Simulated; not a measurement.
Exchange energies: the exact (Fock) value of the Kohn-Sham orbitals and density-functional approximations, as 100 (|E| - |E exact|)/|E exact|, negative where the magnitude is too small. Species: Rh12+ [Ar] 3d10 4s2 4p3; Au+ [Xe] 4f14 5d10; Bh [Rn] 5f14 6d5 7s2; Sb [Kr] 4d10 5s2 5p3. All-electron calculation, non-relativistic Kohn-Sham, r2SCAN, spin-polarised, spherical densities, point nucleus; meta-GGA in the generalised Kohn-Sham scheme. Program: a radial shooting solver on a logarithmic mesh with Libxc functionals. Every spin shell is full or empty, so the densities are truly spherical. Functionals are evaluated on that one density, not self-consistently.

| functional | Rh12+ | Au+ | Bh | Sb |
|---|---|---|---|---|
| exact (hartree) | -126.070 | -338.067 | -553.145 | -163.795 |
| LDA | -5.34 | -3.81 | -3.34 | -4.84 |
| B88 | 0.00 | +0.08 | +0.04 | 0.00 |
| PBEsol | -2.47 | -1.79 | -1.61 | -2.27 |
| revPBE | -0.29 | -0.24 | -0.27 | -0.31 |
| PW91 | -0.05 | +0.06 | +0.02 | -0.03 |
| PW86 | -0.13 | -0.37 | -0.49 | -0.22 |
| WC | -0.99 | -0.61 | -0.56 | -0.88 |
| B86b | -0.02 | +0.02 | -0.04 | -0.03 |
| EV93 | -0.12 | -0.49 | -0.59 | -0.33 |
| APBE | +0.32 | +0.26 | +0.17 | +0.28 |
| TPSS | -0.25 | -0.41 | -0.50 | -0.31 |
| revTPSS | -0.92 | -0.89 | -0.89 | -0.94 |
| MS2 | -0.55 | -0.65 | -0.69 | -0.60 |
| Tao-Mo | -0.80 | -0.82 | -0.83 | -0.83 |
| MVS | -0.01 | +0.10 | +0.03 | +0.07 |

Run times: 4 timed runs behind this took 0.17 to 0.42 s of wall time each, on one thread (processor not recorded).
